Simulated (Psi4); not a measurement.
HO, charge +1, triplet, at a GFN2-xTB geometry (a state made from the parent by changing its charge; the spin is typed, not shown lowest), with bond 2-1 at 1.25 times its length; Psi4 1.11 with HF/def2-SV(P).

Here is a job for Psi4.
```
memory 2 GB

molecule {
1 3
O    -0.00000000   -0.00000000   -0.11663637
H     0.00000000    0.00000000    1.19552281
}

set {
  basis def2-sv(p)
  reference uhf
  stability_analysis check
  scf_type pk
}

energy('scf')
print_variables()
```

It wrote (shortened):

```
   => Loading Basis Set <=

    Name: DEF2-SV(P)
    Role: ORBITAL
    Keyword: BASIS

         ---------------------------------------------------------
                                   SCF
               by Justin Turney, Rob Parrish, Andy Simmonett
                          and Daniel G. A. Smith
                              UHF Reference
         ---------------------------------------------------------

  ==> Geometry <==

    Molecular point group: c2v
    Full point group: C_inf_v

    Geometry (in Angstrom), charge = 1, multiplicity = 3:

       Center              X                  Y                   Z               Mass
    ------------   -----------------  -----------------  -----------------  -----------------
         O            0.000000000000     0.000000000000    -0.077777281483    15.994914619570
         H            0.000000000000     0.000000000000     1.234381898517     1.007825032230

  Running in c2v symmetry.

  Rotational constants: A = ************  B =     10.32703  C =     10.32703 [cm^-1]
  Rotational constants: A = ************  B = 309596.46316  C = 309596.46316 [MHz]
  Nuclear repulsion =    3.226298874317978

  Charge       = 1
  Multiplicity = 3
  Electrons    = 8
  Nalpha       = 5
  Nbeta        = 3

  ==> Algorithm <==

  SCF Algorithm Type is PK.
  DIIS enabled.
  MOM disabled.
  Fractional occupation disabled.
  Guess Type is SAD.
  Energy threshold   = 1.00e-06
  Density threshold  = 1.00e-06
  Integral threshold = 1.00e-12

  ==> Primary Basis <==

  Basis Set: DEF2-SV(P)
    Blend: DEF2-SV(P)
    Number of shells: 8
    Number of basis functions: 16
    Number of Cartesian functions: 17
    Spherical Harmonics?: true
    Max angular momentum: 2

  ==> Integral Setup <==

  Using in-core PK algorithm.
   Calculation information:
      Number of atoms:                   2
      Number of AO shells:               8
      Number of primitives:             16
      Number of atomic orbitals:        17
      Number of basis functions:        16

      Integral cutoff                 1.00e-12
      Number of threads:                 1

  Performing in-core PK
  Using 18632 doubles for integral storage.
  We computed 666 shell quartets total.
  Whereas there are 666 unique shell quartets.

  ==> DiskJK: Disk-Based J/K Matrices <==

    J tasked:                  Yes
    K tasked:                  Yes
    wK tasked:                  No
    Schwarz Cutoff:          1E-12

  Minimum eigenvalue in the overlap matrix is 1.2346209593E-01.
  Reciprocal condition number of the overlap matrix is 4.6948152455E-02.
    Using symmetric orthogonalization.

  ==> Pre-Iterations <==

  SCF Guess: Superposition of Atomic Densities via on-the-fly atomic UHF (no occupation information).

   -------------------------
    Irrep   Nso     Nmo
   -------------------------
     A1         9       9
     A2         1       1
     B1         3       3
     B2         3       3
   -------------------------
    Total      16      16
   -------------------------

  ==> Iterations <==

                        Total Energy        Delta E     RMS |[F,P]|

   @UHF iter SAD:   -74.39425541136447   -7.43943e+01   0.00000e+00
   @UHF iter   1:   -74.79578625390175   -4.01531e-01   3.82097e-02 DIIS/ADIIS
   @UHF iter   2:   -74.85834829256655   -6.25620e-02   1.12737e-02 DIIS/ADIIS
   @UHF iter   3:   -74.86520551151862   -6.85722e-03   3.56095e-03 DIIS/ADIIS
   @UHF iter   4:   -74.86666476088146   -1.45925e-03   1.81023e-03 DIIS/ADIIS
   @UHF iter   5:   -74.86743774478778   -7.72984e-04   1.14957e-03 DIIS/ADIIS
   @UHF iter   6:   -74.86801660513125   -5.78860e-04   4.77432e-04 DIIS/ADIIS
   @UHF iter   7:   -74.86813298291680   -1.16378e-04   3.65237e-05 DIIS
   @UHF iter   8:   -74.86813317178340   -1.88867e-07   6.54193e-06 DIIS
   @UHF iter   9:   -74.86813317838806   -6.60467e-09   1.86446e-06 DIIS
   @UHF iter  10:   -74.86813317866046   -2.72394e-10   3.51410e-07 DIIS
  Energy and wave function converged.

    Wavefunction stable under totally symmetric rotations.
    Lowest totally symmetric eigenvalue: 0.170150
    Lowest UHF->UHF stability eigenvalues:
      B1 0.114023        B2 0.114023        A1 0.170150        A2 1.156454

    Stability analysis over.

  ==> Post-Iterations <==

   @Spin Contamination Metric:   5.352588030E-02
   @S^2 Expected:                2.000000000E+00
   @S^2 Observed:                2.053525880E+00
   @S   Expected:                1.000000000E+00
   @S   Observed:                1.000000000E+00

    Orbital Energies [Eh]
    ---------------------

    Alpha Occupied:

       1A1   -21.223939     2A1    -1.883484     1B1    -1.182098
       1B2    -1.182098     3A1    -1.126214

    Alpha Virtual:

       4A1    -0.261703     5A1     0.269758     2B1     0.655652
       2B2     0.655652     6A1     0.658719     7A1     0.898107
       1A2     2.337128     8A1     2.337128     3B2     2.372024
       3B1     2.372024     9A1     2.508438

    Beta Occupied:

       1A1   -21.124938     2A1    -1.517704     3A1    -1.002097

    Beta Virtual:

       1B1    -0.296064     1B2    -0.296064     4A1    -0.245405
       5A1     0.248942     6A1     0.741813     2B2     0.872327
       2B1     0.872327     7A1     0.975490     3B2     2.532312
       3B1     2.532312     8A1     2.589216     1A2     2.589216
       9A1     2.632673

    Final Occupation by Irrep:
             A1    A2    B1    B2
    DOCC [     3,    0,    0,    0 ]
    SOCC [     0,    0,    1,    1 ]
    NA   [     3,    0,    1,    1 ]
    NB   [     3,    0,    0,    0 ]

  @UHF Final Energy:   -74.86813317866046

   => Energetics <=

    Nuclear Repulsion Energy =              3.2262988743179779
    One-Electron Energy =                -105.9462960831247926
    Two-Electron Energy =                  27.8518640301463591
    Total Energy =                        -74.8681331786604574

  UHF NO Occupations:
  HONO-2 :    3 A1 1.9747316
  HONO-1 :    1 B1 1.0000000
  HONO-0 :    1 B2 1.0000000
  LUNO+0 :    4 A1 0.0252684
  LUNO+1 :    5 A1 0.0018151
  LUNO+2 :    6 A1 0.0000003
  LUNO+3 :    7 A1 0.0000000

Computation Completed

Properties will be evaluated at   0.000000,   0.000000,   0.000000 [a0]

Properties computed using the SCF density matrix

 Multipole Moments:

 ------------------------------------------------------------------------------------
     Multipole            Electronic (a.u.)      Nuclear  (a.u.)        Total (a.u.)
 ------------------------------------------------------------------------------------

 L = 1.  Multiply by 2.5417464519 to convert [e a0] to [Debye]
 Dipole X            :          0.0000000            0.0000000            0.0000000
 Dipole Y            :          0.0000000            0.0000000            0.0000000
 Dipole Z            :          0.1734206            1.1568216            1.3302422
 Magnitude           :                                                    1.3302422

 ------------------------------------------------------------------------------------

  Variable Map:
  ----------------------------------------------------------------------------
  "CURRENT ENERGY"           =>     -74.868133178660
  "CURRENT REFERENCE ENERGY" =>     -74.868133178660
  "DD SOLVATION ENERGY"      =>       0.000000000000
  "HF KINETIC ENERGY"        =>      74.698245045177
  "HF POTENTIAL ENERGY"      =>    -149.566378223837
  "HF TOTAL ENERGY"          =>     -74.868133178660
  "HF VIRIAL RATIO"          =>       2.002274325634
  "NUCLEAR REPULSION ENERGY" =>       3.226298874318
  "ONE-ELECTRON ENERGY"      =>    -105.946296083125
  "PCM POLARIZATION ENERGY"  =>       0.000000000000
  "PE ENERGY"                =>       0.000000000000
  "SCF ITERATION ENERGY"     =>     -74.868133178660
  "SCF ITERATIONS"           =>      10.000000000000
  "SCF TOTAL ENERGY"         =>     -74.868133178660
  "TWO-ELECTRON ENERGY"      =>      27.851864030146
```
